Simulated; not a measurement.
One change: `CC1=CC(C)=[O+][Al-]([Cl])([Cl])[O]1` becomes `CC1=CC(C)=[O+][B-](Cl)(Cl)O1`.

PBE0-D4/def2-TZVP geometries, multiplicity 1.

```
                             property  `CC1=CC(C)=[O+][Al-]([Cl])([Cl])[O]1`
  HOMO energy (B3LYP/def2-TZVPP) / eV                                  -7.68
   HOMO energy (PBE0/def2-TZVPP) / eV                                  -7.90
HOMO energy (ωB97M-V/def2-TZVPP) / eV                                 -10.02
  HOMO–LUMO gap (PBE/def2-TZVPP) / eV                                   3.41
    LUMO energy (PBE/def2-TZVPP) / eV                                  -3.31
   LUMO energy (PBE0/def2-TZVPP) / eV                                  -2.46
```

(1) What does the change do to each property? (An estimate is asked.)

Results:

(1) Computed: 
```
                             property  `CC1=CC(C)=[O+][B-](Cl)(Cl)O1`  shift
  HOMO energy (B3LYP/def2-TZVPP) / eV                           -7.40   0.28
   HOMO energy (PBE0/def2-TZVPP) / eV                           -7.68   0.22
HOMO energy (ωB97M-V/def2-TZVPP) / eV                           -9.93   0.09
  HOMO–LUMO gap (PBE/def2-TZVPP) / eV                            2.93  -0.48
    LUMO energy (PBE/def2-TZVPP) / eV                           -3.40  -0.09
   LUMO energy (PBE0/def2-TZVPP) / eV                           -2.57  -0.11
```

With PBE0 the HOMO rises by 0.22 eV and the LUMO falls by 0.11 eV, so the gap narrows by about 0.33 eV. PBE moves the HOMO by 0.38 eV and ωB97M-V by 0.09 eV.

B3LYP here is the variant with VWN-RPA as its local correlation; programs differ in this.

Wall times of runs on species here (17 atoms): PBE0-D4/def2-TZVPP single point (2 runs), 2.8 to 12 s each; B97M-V/def2-TZVPP single point (2 runs), 3.8 to 15 s each; wB97M-V/def2-TZVPP single point (2 runs), 6 to 15 s each; PBE0-D4/def2-TZVP relaxation (2 runs), 20 to 31 s each. They ran on one NVIDIA H100 GPU, with 4 to 5 threads of AMD EPYC 7R13. The hosts and some GPUs were shared, so the times are rough. The program was a development build.
